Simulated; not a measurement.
Species: Es XXXVIII. Configuration: [Kr] 4d10 4f14 5s2 (the NIST ground configuration). Method: non-relativistic Kohn-Sham, TPSS, spin-polarised, spherical densities, point nucleus; meta-GGA in the generalised Kohn-Sham scheme; relativity is left out, which matters for an element this heavy; computed with a radial shooting solver on a logarithmic mesh with Libxc functionals.

Normalised radial functions P(r) = r R(r), r in bohr:

r              4f
0.0005785  0.0000
0.0007532  0.0000
0.000973   0.0000
0.001267   0.0000
0.001637   0.0000
0.002131   0.0000
0.002753   0.0000
0.003585   0.0000
0.00463    0.0000
0.006029   0.0001
0.007788   0.0002
0.01006    0.0005
0.0131     0.0014
0.01692    0.0035
0.02204    0.0088
0.02846    0.0212
0.03706    0.0503
0.04788    0.1104
0.06234    0.2328
0.08053    0.4448
0.1049     0.7878
0.1355     1.2241
0.1764     1.6773
0.2278     1.9415
0.2967     1.8575
0.3832     1.4207
0.499      0.8123
0.6446     0.3317
0.8394     0.0815
1.084      0.0113
1.412      0.0006
1.824      0.0000

4f: eigenvalue -1728.3 eV, 0 radial nodes, <r> = 0.295 bohr, 90 % of the charge inside 0.447 bohr.

Run time: the run behind this needed 0.2 s of wall time on one thread (processor not recorded).
